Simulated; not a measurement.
Gas-phase electronic energies from the program, PBE0-D4/def2-TZVP geometries. CBS: MP2 limit from def2 TZ/QZ plus the TZ coupled-cluster correction, frozen cores. Functionals use def2-TZVPP. B3LYP here is the variant with VWN-RPA as its local correlation; programs differ in this. One conformer a species, not always the lowest. Close contacts that the SMILES don't draw, and that count in the energies: H···B 1.31 Å in `B[Si](B)(C)[SiH3]`.

`BO[SiH2]SC` + `B[SiH](C)[SiH3]` → `B[Si](B)(C)[SiH3]` + `CS[SiH2]O`  (formal exchange of groups at a B–O bond)

`BO[SiH2]SC`:

Cartesian coordinates in Å:
```
B -1.467 -0.392 -1.562
O -0.947 -1.209 -0.626
Si 0.586 -1.295 0.004
S 0.735 -0.316 1.866
C 0.548 1.405 1.312
H -0.767 0.426 -2.104
H -2.630 -0.503 -1.828
H 0.890 -2.721 0.249
H 1.509 -0.669 -0.977
H 0.744 2.036 2.177
H -0.466 1.595 0.961
H 1.266 1.644 0.528
```

`B[SiH](C)[SiH3]`:

Cartesian coordinates in Å:
```
B -1.408 1.269 -0.770
Si -0.352 -0.380 -0.441
C -0.752 -1.352 1.119
Si 1.811 0.545 -0.255
H -1.465 1.752 -1.863
H -1.910 1.879 0.130
H -0.296 -1.290 -1.623
H -0.022 -2.146 1.288
H -1.741 -1.810 1.045
H -0.751 -0.693 1.990
H 2.214 1.242 -1.506
H 1.877 1.521 0.868
H 2.796 -0.539 0.021
```

`B[Si](B)(C)[SiH3]`:

```xyz
15

B    -0.310    1.348    0.972
Si   -0.194    0.378   -0.829
B     1.597   -0.224   -1.114
C    -1.721   -0.615   -1.271
Si    0.909   -0.441    1.074
H     0.333    2.361    0.950
H    -1.442    1.382    1.366
H     2.467    0.513   -0.731
H     1.899   -1.179   -1.769
H    -2.099   -1.158   -0.401
H    -1.514   -1.320   -2.077
H    -2.514    0.065   -1.597
H     2.221   -0.307    1.742
H     0.224    0.767    2.020
H     0.145   -1.570    1.664
```

`CS[SiH2]O`:

Cartesian coordinates in Å:
```
C -0.680 -0.027 1.569
S 0.657 0.953 0.822
Si 0.388 0.433 -1.215
O 0.643 -1.163 -1.527
H -0.547 -1.089 1.367
H -1.652 0.301 1.200
H -0.633 0.140 2.644
H 1.340 1.313 -1.940
H -1.014 0.657 -1.637
H 1.499 -1.519 -1.282
```

CCSD(T)/CBS gives +27.3 kcal/mol.

Question: Another level gave +32.9 kcal/mol. Which?
A. HF/def2-TZVPP
B. MP2/def2-TZVPP
C. PBE0-D4/def2-TZVPP
D. B3LYP/def2-TZVPP

Answer: D. B3LYP 32.9, PBE0-D4 18.9, MP2/def2-TZVPP 24.1, HF/def2-TZVPP 62.3 kcal/mol.

Largest T1 diagnostic among the species: 0.013.

In def2-TZVPP, CCSD(T) changes the Hartree–Fock value by −33.6 kcal/mol (the triples alone add −5.3 kcal/mol) and MP2 changes it by −38.2 kcal/mol. From PBE to PBE0 (25 % exact exchange), in def2-TZVPP and without D4, ΔE moves by +5.2 kcal/mol.

CCSD(T)/CBS has its own doubt, a few kJ/mol and more with outer-core shells, so smaller differences from it don't rank the levels.

Wall times of runs on species here (10 to 15 atoms): PBE0-D4/def2-TZVPP single point (4 runs), 3.3 to 6 s each; PBE0-D4/def2-TZVP relaxation (4 runs), 26 to 66 s each; PBE0-D4/def2-TZVP vibrational analysis (3 runs), 2.6 to 3.2 min each; CCSD(T)/def2-TZVPP single point (4 runs), 1.9 to 16 min each. They ran on 2 to 4 threads of Arm Neoverse N1 or Arm Neoverse V1 (where recorded). Some hosts were shared, and the program was a development build.
